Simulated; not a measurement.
Reaction (isomerisation): `CC(N)[SiH2]F` → `C[SiH2]C(N)F`

Gas-phase electronic energies from the program, PBE0-D4/def2-TZVP geometries. CBS: MP2 limit from def2 TZ/QZ plus the TZ coupled-cluster correction, frozen cores. DFT in def2-TZVPP. B3LYP here is the variant with VWN-RPA as its local correlation; programs differ in this. One conformer a species, not always the lowest.

```csv
level,ΔE (kJ/mol),difference from CCSD(T)/CBS
PBE-D4,128.1,-22.5
r2SCAN-D4,137.3,-13.3
PBE0-D4,135.6,-15.0
B3LYP-D4,138.0,-12.6
ωB97X-V,137.3,-13.3
ωB97M-V,139.3,-11.3
B2PLYP,143.9,-6.7
PBE,127.4,-23.2
r2SCAN,137.2,-13.4
PBE0,135.1,-15.5
B3LYP,136.8,-13.8
HF/def2-TZVPP,150.6,0.0
MP2/def2-TZVPP,155.9,5.3
SCS-MP2/def2-TZVPP,154.2,3.6
CCSD/def2-TZVPP,149.3,-1.3
CCSD(T)/def2-TZVPP,147.5,-3.1
HF/def2-QZVPP,153.1,2.5
MP2/def2-QZVPP,158.5,7.9
SCS-MP2/def2-QZVPP,156.9,6.3
HF/CBS(def2),153.4,2.8
MP2/CBS(def2),159.0,8.4
CCSD/CBS(def2),152.4,1.8
CCSD(T)/CBS,150.6,0
```

Largest T1 diagnostic among the species: 0.011.

From PBE to PBE0 (25 % exact exchange), in def2-TZVPP and without D4, ΔE moves by +7.6 kJ/mol.

CCSD(T)/CBS has its own doubt, a few kJ/mol and more with outer-core shells, so smaller differences from it don't rank the levels.

Wall-clock times of runs on species here (13 atoms): PBE-D4/def2-TZVPP single point (2 runs), 2 to 2.6 s each; CCSD(T)/def2-TZVPP single point (2 runs), 2.1 to 3.3 min each. They ran on 4 threads of Arm Neoverse V2 or Intel Xeon Platinum 8488C. The hosts were shared with other jobs. The program was a development build.
